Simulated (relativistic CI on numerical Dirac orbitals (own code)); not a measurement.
**Judd-Ofelt analysis for Cm³⁺**

Computed by Dirac-Coulomb-Breit CI, separate exchange-only KLI orbitals for each configuration, model QED, valence Slater integrals scaled by 0.85 (own radial code, finite nucleus).

Configuration 5f⁷ alone, in intermediate coupling. Take Ω₂ = 2.57, Ω₄ = 5.43, Ω₆ = 4.34 (10⁻²⁰ cm²) and refractive index n = 1.51 as given. A_ED = 64π⁴e²ν³ n(n² + 2)²/[27h(2J + 1)] Σ Ω_λ |U^λ|², in Gaussian units with ν in cm⁻¹, and A_MD is n³ times the free-ion magnetic-dipole rate; a dash marks a rate that is forbidden or under 2 % of the level's free-ion decay.

Emitting level ⁶P°5/2 at 22226 cm⁻¹ (radiative decay alone: multiphonon quenching in a host is left out, and the level can lie too high or too low):

```csv
To,ν (cm⁻¹),U² squared,U⁴ squared,U⁶ squared,Free-ion A(M1) (s⁻¹)
⁸S°7/2,22226,0.0081,0.0001,0.0001,48
⁴D°7/2,2976,0.0131,0.0186,0.0941,-
```

(1) Give the rates, branching ratios and the radiative lifetime.

Answers

(1) The rates are:

```json
{"To": "⁸S°7/2", "λ (nm)": "450", "A_ED (s⁻¹)": "89.2", "A_MD (s⁻¹)": "165", "β (%)": "98.0"}
{"To": "⁴D°7/2", "λ (nm)": "3360", "A_ED (s⁻¹)": "5.3", "A_MD (s⁻¹)": "0", "β (%)": "2.0"}
```

τ_rad = 3.85e-03 s. Computed level positions enter as ν³, so measured ones would change the rates. For the strongest line (450 nm) and an assumed effective width Δλ = 6.1 nm (300 cm⁻¹), the Füchtbauer-Ladenburg formula σ = λ⁴A/(8πcn²Δλ) gives a peak emission cross-section of 0.1 × 10⁻²⁰ cm².

Time and hardware: the run behind this needed 0.64 s of wall time on one thread (processor not recorded).
